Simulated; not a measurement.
The gradient vanishes at this geometry of GeH2 (point group C2v).

```xyz
3

Ge     0.0045     0.7457     0.0073
H     -1.1288    -0.3663     0.0172
H      1.1244    -0.3794    -0.0245
```
Charge 0, spin multiplicity 1.

Task: A frequency calculation with r2SCANh/def2-TZVP, unrestricted follows. What does it show?

Result: Minimum. Vibrational wavenumbers (cm⁻¹): 946, 1944, 1953. No other multiplicity that converged ends lower. At this point <S²> = 0.00.
